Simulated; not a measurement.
Trial structure: NiS, multiplicity 5.

```xyz
2

Ni    -0.0145    -0.0194    -1.0431
S      0.0145     0.0194     1.0431
```
Charge 0, spin multiplicity 5.

Task: Where does a relaxation with B3LYP (VWN5)/def2-TZVP, unrestricted take it?

Result: After 4 energy evaluations the energy has fallen by 1.05 kcal/mol and the intended bonds are there. The end point (C∞v): minimum.

Final geometry:
```xyz
2

Ni    -0.0152    -0.0203    -1.0917
S      0.0152     0.0203     1.0917
```

At this level the state lies 37.3 kcal/mol above the end found at multiplicity 3. At the end point <S²> = 6.01. Bonds are judged by distance (1.2 times the sum of covalent radii, 1.32 for bridging hydrogen, 1.5 where pieces are held stiffly; atoms across a flat four-ring of two O, N, S or halogen bridges, and doubly bridged s-block atoms, are not joined).

The first relaxation and Hessian took about 60 core-seconds (a rough figure).
